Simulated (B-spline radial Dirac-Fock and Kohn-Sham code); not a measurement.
Scattering functions of Md³⁺

System: mendelevium as Md³⁺ in the configuration [Rn] 5f11 6d1 (an excited configuration).

Input file task.json (cfg lists n, l and occupation; rrms is the nuclear radius in fm):

```json
{"items": [{
  "Z": 101,
  "q": 3,
  "cfg": [[1, 0, 2], [2, 0, 2], [2, 1, 6], [3, 0, 2], [3, 1, 6], [3, 2, 10], [4, 0, 2], [4, 1, 6], [4, 2, 10], [4, 3, 14], [5, 0, 2], [5, 1, 6], [5, 2, 10], [5, 3, 11], [6, 0, 2], [6, 1, 6], [6, 2, 1]],
  "A": 258,
  "rrms": 5.8921,
  "do": ["scatter"],
  "s": [0.0, 0.05, 0.1, 0.15, 0.2, 0.25, 0.3, 0.35, 0.4, 0.45, 0.5, 0.6, 0.7, 0.8, 0.9, 1.0, 1.1, 1.2, 1.4, 1.6, 1.8, 2.0, 2.5, 3.0, 3.5, 4.0, 5.0, 6.0],
  "pz": [0, 0.1, 0.14, 0.19, 0.26, 0.35, 0.48, 0.66, 0.9, 1.2, 1.7, 2.3, 3.2, 4.4, 6.0, 8.2, 11.0, 15.0, 21.0, 29.0, 39.0],
  "hv_scatter": [2000, 8047.8, 10000, 17479.3, 20000, 30000, 50000, 1000000]
}]}
```

Run with: `python xray_run.py task.json out`

These are calculated numbers from a radial atomic solver; the model is configuration-average Dirac-Fock orbitals. f₀ is the Fourier transform of the spherical electron density, S the Waller-Hartree incoherent function, and s = sin θ/λ. The electron scattering factor follows from the Mott-Bethe formula f_e = 0.023934 Å⁻¹·(Z − f₀)/s².

```
s (Å⁻¹)      f₀       S  f_e (Å)
      0  98.000   0.000        –
   0.05  97.090   0.975   37.430
    0.1  94.531   3.469   15.483
   0.15  90.750   6.620   10.903
    0.2  86.257   9.792    8.822
   0.25  81.498  12.756    7.468
    0.3  76.794  15.526    6.437
   0.35  72.342  18.159    5.599
    0.4  68.235  20.674    4.901
   0.45  64.499  23.063    4.314
    0.5  61.118  25.319    3.818
    0.6  55.281  29.481    3.040
    0.7  50.426  33.299    2.470
    0.8  46.314  36.838    2.045
    0.9  42.782  40.117    1.720
      1  39.710  43.168    1.467
    1.1  37.001  46.016    1.266
    1.2  34.574  48.660    1.104
    1.4  30.325  53.273    0.863
    1.6  26.650  57.003    0.695
    1.8  23.459  60.081    0.573
      2  20.759  62.764    0.480
    2.5  16.110  68.578    0.325
      3  13.595  73.497    0.232
    3.5  11.915  77.470    0.174
      4  10.407  80.527    0.136
      5   7.733  84.773    0.089
      6   5.993  87.669    0.063
```

f₀ starts at the number of electrons, 98, and has fallen to half at s ≈ 0.73 Å⁻¹. The sum of ⟨r²⟩ over the electrons is 50.20 bohr². For an ion f_e diverges as s goes to zero, because of the net charge.
